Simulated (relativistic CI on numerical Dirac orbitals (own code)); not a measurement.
## What each ingredient does to the levels of Ds40+

Base calculation: Dirac-Coulomb-Breit CI, orbitals from a KLI potential per configuration, QED by a radiative potential, unscaled Slater integrals.

CI space (outside the closed core [Kr] 4d10 4f14): 5s²5p⁶5d², 5s²5p⁶5d5f, 5s²5p⁵5d³, 5s²5p⁶5d5g, 5s²5p⁶5d6s, 5s²5p⁵5d²5f, 5s5p⁶5d³, 5s²5p⁶5f6s, 5s²5p⁶5d6p, 5s²5p⁵5d²5g, 5s5p⁶5d²5f, 5s²5p⁶5f5g, 5s²5p⁶6s6p, 5s²5p⁶5d6d, 5s²5p⁵5d²6s, 5s5p⁶5d²5g, 5s²5p⁶5g6p, 5s²5p⁶5d6f, 5s²5p⁵5d²6p, 5s²5p⁶5d7s, 5s²5p⁶5f², 5s²5p⁵5f³, 5s²5p⁶5g², 5s²5p⁵5f5g², 5s²5p⁶6s², 5s²5p⁵5f6s², 5p⁶5d⁴, 5p⁵5d⁵, 5p⁵5d⁴5f, 5s²5p⁶5f6p, 5s²5p⁵5f²6p, 5s²5p⁶5g6s, 5s²5p⁵5f5g6s, 5s²5p⁶6p², 5s²5p⁵5f6p². Double excitations out of closed p, d and f shells are left out; levels of such configurations are missing from the list, as are those of other unlisted configurations, and high levels can miss mixing partners. These lack a partner that the ground configuration has and come out too high: 5s²5p⁵5d²5g, 5s5p⁶5d²5f, 5s²5p⁵5d²6s, 5s5p⁶5d²5g, 5s²5p⁵5d²6p.

Variants: (1) P86 correlation estimate; (2) QED terms removed; (3) non-relativistic limit. Shifts of the energy above 5s²5p⁶5d² ³F2, in cm⁻¹, for the lowest level and the first level of each name with at least 55 % of one term (blank where a level changes its place among those of its configuration and J or its character, or is not in the variant):

```tsv
Level	Base	Δ(1)	Δ(2)	Δ(3)
5s²5p⁶5d² ³F2	0	0	0	0
5s²5p⁶5d² ³P0	59478	0	-4	-25827
5s²5p⁶5d² ³F3	287754	-1	-558	-287754
5s²5p⁶5d² ³P1	323090	-1	-553	-289439
5s²5p⁶5d² ¹G4	324642	+3	-558	
5s²5p⁶5d² ³F4	596701	0	-1113	
5s²5p⁶5d² ¹S0	681721	-3	-1111	-549760
5s²5p⁵5d³ ³P°1	1893605	+1249	+2486	
5s²5p⁵5d³ ³I°7	1899879	+1252	+2496	-671626
5s²5p⁶5d5f ³H°4	1907961	+1392	+323
```

At this charge energies of transitions that change n are usually good to better than 1 %, and those within a shell (Δn = 0) to a few per cent. Terms inside the open d or f shell come out 10 to 20 % too wide with unscaled integrals.

Ionisation energy from the two ground configurations alone: base 1457.3 eV; P86 correlation estimate 1459.17 eV. The NIST ASD value (theoretical) is 1457 eV.

LS names give the leading component of a level, which can be under half, so a name can repeat, a term be missing and a line seem to break the LS rules.

Run times: 4 timed runs behind this took 9.6 to 12 s of wall time each, on one thread of Intel Xeon Platinum 8375C (Ice Lake). The hosts were shared with other jobs.
